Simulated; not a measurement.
Species: CH₈ClNSi₂, net charge 0, singlet state. 
Coordinates optimised at B3LYP-D3(BJ)/def2-TZVP:
```
N
H 1 1.0121
Si 1 1.7175 2 113.86
Si 1 1.7354 2 115.04 3 167.18
H 3 1.4760 1 107.47 2 -24.70
H 4 1.4779 1 107.34 2 -178.44
H 4 1.4823 6 109.61 1 120.16
H 4 1.4825 6 109.26 7 117.87
C 3 1.8566 5 113.03 1 124.16
H 9 1.0905 3 111.19 5 176.61
H 9 1.0911 10 107.94 3 120.83
H 9 1.0919 10 108.47 11 117.56
Cl 3 2.0880 5 105.68 1 -119.20
```

Property: atomisation energy (electronic, to ground-state atoms), in eV. Valence correlation only, unless marked. UHF or UKS for open shells. No spin-orbit coupling. Non-relativistic. The coupled-cluster limit lacks core correlation, which all-electron functionals hold. CBS marks a two-point X^-3 extrapolation of the correlation energy; Hartree-Fock from the larger set. [CCSD(T)-MP2]/basis is that difference in the basis named.

```json
[
 {"level": "HF/STO-3G", "program": "unnamed code", "atomisation energy (eV)": "43.37"},
 {"level": "PBE-D3(BJ)/def2-TZVPD", "program": "unnamed code + dftd3", "atomisation energy (eV)": "46.31"},
 {"level": "PBE0/STO-3G", "program": "unnamed code", "atomisation energy (eV)": "56.04"},
 {"level": "PBE0/def2-SVP", "program": "unnamed code", "atomisation energy (eV)": "45.42"},
 {"level": "CAM-B3LYP-D4/def2-TZVPD", "program": "unnamed code + dftd4", "atomisation energy (eV)": "46.43"},
 {"level": "B2GP-PLYP/def2-TZVPD", "program": "unnamed code", "atomisation energy (eV)": "45.47"},
 {"level": "B2PLYP/def2-TZVPD", "program": "unnamed code", "atomisation energy (eV)": "45.50"},
 {"level": "MP2/cc-pV(Q+d)Z", "program": "unnamed code", "atomisation energy (eV)": "46.19"},
 {"level": "RI-MP2/CBS(aug-cc-pV(T+d)Z,aug-cc-pV(Q+d)Z)", "program": "unnamed code", "atomisation energy (eV)": "46.74"},
 {"level": "CCSD/6-31G", "program": "unnamed code", "atomisation energy (eV)": "36.33"},
 {"level": "CCSD/cc-pV(D+d)Z", "program": "unnamed code", "atomisation energy (eV)": "41.85"},
 {"level": "CCSD/CBS(cc-pV(T+d)Z,cc-pV(Q+d)Z)", "program": "unnamed code", "atomisation energy (eV)": "45.82"},
 {"level": "CCSD(T)/aug-cc-pV(D+d)Z", "program": "unnamed code", "atomisation energy (eV)": "42.88"},
 {"level": "RI-MP2/CBS(cc-pV(T+d)Z,cc-pV(Q+d)Z)+[CCSD(T)-MP2]/cc-pV(D+d)Z", "program": "unnamed code", "atomisation energy (eV)": "46.41"},
 {"level": "CCSD(T)/CBS(cc-pV(T+d)Z,cc-pV(Q+d)Z)", "program": "unnamed code", "atomisation energy (eV)": "46.43"}
]
```
